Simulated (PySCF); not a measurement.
Al2H6O2, neutral, multiplicity 1. Atoms are numbered in the order given.

```xyz
10

Al     0.0000     0.0000     1.4443
Al     0.0000     0.0000    -1.4443
O      0.0000     1.1915     0.0000
H      0.0000     2.1558     0.0000
H      1.3840     0.0000     2.2187
H     -1.3840     0.0000     2.2187
O      0.0000    -1.1915     0.0000
H      0.0000    -2.1558     0.0000
H      1.3840     0.0000    -2.2187
H     -1.3840     0.0000    -2.2187
```

Geometry: TPSSh-D3(BJ)/def2-SVP. The geometry has at least one imaginary mode, so it is a saddle point at that level. The isomer is the one that the SMILES or the coordinates give; other isomers of the formula were not compared.

All values below come from HF/pcSseg-1 (PySCF).

GIAO shieldings, no solvent; atoms alike by connectivity are averaged. δ = σ(ref) − σ: ¹⁷O against H2O (σ = 333.0 ppm); ¹H against TMS (σ = 31.99 ppm), references at their B3LYP-D3(BJ)/def2-TZVP geometries, non-relativistic.

```tsv
nucleus	atoms	count	δ (ppm)
¹⁷O	O3, O7	2	13.5
¹H	H5, H6, H9, H10	4	4.29
¹H	H4, H8	2	2.51
```
